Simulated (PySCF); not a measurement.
A side-by-side comparison of computed properties.

First species: C5H11FN2Si2.
Numbering: `[N:1]#[C:2][CH2:3][Si@@H:4]([NH:5][SiH3:6])[C:7]1([F:8])[CH2:9][CH2:10]1` (hydrogens: H11, H12 on C3; H13 on Si4; H14 on N5; H15, H16, H17 on Si6; H18, H19 on C9; H20, H21 on C10)

Second species: C6H7NO2S.
Z-matrix (Å and degrees, GFN2-xTB geometry), rows numbered from 1:
```
C 
S   1  1.8168
O   2  1.4370  1  108.55
O   2  1.4354  1  108.53  3   130.13
C   2  1.7949  1  102.66  3  -114.71
C   5  1.3827  2  119.75  1    94.32
C   6  1.3863  5  118.07  2  -178.68
C   7  1.3892  6  118.01  5     0.03
N   8  1.3228  7  123.67  6    -0.36
C   9  1.3207  8  118.26  7     0.15
H   1  1.0827  2  107.81  3   -64.09
H   1  1.0821  2  108.16  3    55.43
H   1  1.0818  2  107.98  3   176.33
H   6  1.0795  5  119.27  2     2.18
H   7  1.0785  6  121.22  5  -179.76
H   8  1.0818  7  121.08  6  -180.00
H  10  1.0809  5  120.44  2    -2.23
```

Levels: PBE0/pcSseg-1 for dipole moment, HOMO energy, LUMO energy and HOMO–LUMO gap; GFN2-xTB for rotational constant A and rotational constant C. Geometries: GFN2-xTB. Each structure is a single optimised conformer of the isolated species, non-relativistic unless stated. Electronic properties by PySCF.

The conformers computed, where there is a choice (atom-mapped SMILES and torsion angles):
- `[N:1]#[C:2][CH2:3][Si@@H:4]([NH:5][SiH3:6])[C:7]1([F:8])[CH2:9][CH2:10]1`: C2–C3–Si4–N5 52°, C3–Si4–N5–Si6 147°, C3–Si4–C7–F8 -52°
- `[CH3:1][S:2](=[O:3])(=[O:4])[c:5]1[cH:6][cH:7][cH:8][n:9][cH:10]1`: C1–S2–C5–C6 94°

Problem. Which has the higher LUMO energy?

Solution. The first: 0.13 eV against -1.66 eV, a difference of 1.79 eV.

Problem. Which has the higher HOMO–LUMO gap?

Solution. The first: 7.80 eV against 6.26 eV, a difference of 1.54 eV.

Problem. Which of the two has the higher HOMO energy, and by how much?

Solution. The first: -7.67 eV against -7.92 eV, a difference of 0.25 eV.

Problem. Which of the two has the higher dipole moment, and by how much?

Solution. The second: 4.61 D against 3.75 D, a difference of 0.86 D.

Problem. Which of the two has the higher rotational constant C, and by how much?

Solution. The second: 0.736 GHz against 0.510 GHz, a difference of 0.226 GHz.

Problem. Which of the two has the higher rotational constant A, and by how much?

Solution. The second: 2.577 GHz against 1.130 GHz, a difference of 1.447 GHz.

On the first: In atomic units the dipole is 1.48 e·bohr (1 au = 2.5417 D).

On the second: In atomic units the dipole is 1.81 e·bohr (1 au = 2.5417 D).

Of two timed runs behind this (PBE0/pcSseg-1 NMR shielding; inputs of 17 to 21 atoms), the shorter needed 36 s of wall time and the longer 2 min, on one thread of Arm Neoverse N1 (where recorded). Some hosts were shared with other jobs.
